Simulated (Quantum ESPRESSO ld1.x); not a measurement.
Values are calculated unless marked as measured or tabulated.
All-electron atom: Ba50+ in 1s1 2s2 2p3 (not the ground configuration). Level of theory: scalar-relativistic Kohn-Sham, LDA (Slater exchange, Perdew-Zunger correlation), spin-polarised, spherical densities, point nucleus; open shells are filled with parallel spins first (ld1.x of Quantum ESPRESSO 7.5).

Normalised radial functions P(r) = r R(r), r in bohr:

r,1s down,2s up,2s down
0.0009865,1.0185,0.3688,0.3662
0.001305,1.2917,0.4671,0.4639
0.001741,1.6396,0.5917,0.5876
0.002322,2.0644,0.7427,0.7377
0.003072,2.5559,0.9155,0.9093
0.004098,3.1390,1.1164,1.1090
0.005465,3.7822,1.3298,1.3213
0.007231,4.4245,1.5272,1.5178
0.009645,5.0289,1.6793,1.6700
0.01276,5.4563,1.7178,1.7098
0.01702,5.5959,1.5607,1.5562
0.0227,5.3033,1.1106,1.1126
0.03004,4.5525,0.3311,0.3420
0.04006,3.3939,-0.7902,-0.7696
0.05343,2.1051,-2.0313,-2.0054
0.0707,1.0469,-2.9794,-2.9577
0.09429,0.3707,-3.2634,-3.2562
0.1248,0.0895,-2.7127,-2.7224
0.1664,0.0118,-1.6297,-1.6480
0.2219,0.0007,-0.6554,-0.6694
0.2937,0.0000,-0.1649,-0.1705

1s down (empty): eigenvalue -42075 eV, 0 radial nodes, <r> = 0.0254 bohr, 90 % of the charge inside 0.0458 bohr. 2s up: eigenvalue -9949.3 eV, 1 radial node at r = 0.0330 bohr, <r> = 0.104 bohr, 90 % of the charge inside 0.160 bohr. 2s down: eigenvalue -9851.7 eV, 1 radial node at r = 0.0331 bohr, <r> = 0.105 bohr, 90 % of the charge inside 0.161 bohr.

The run behind this took 0.65 s of wall time on one thread (processor not recorded).
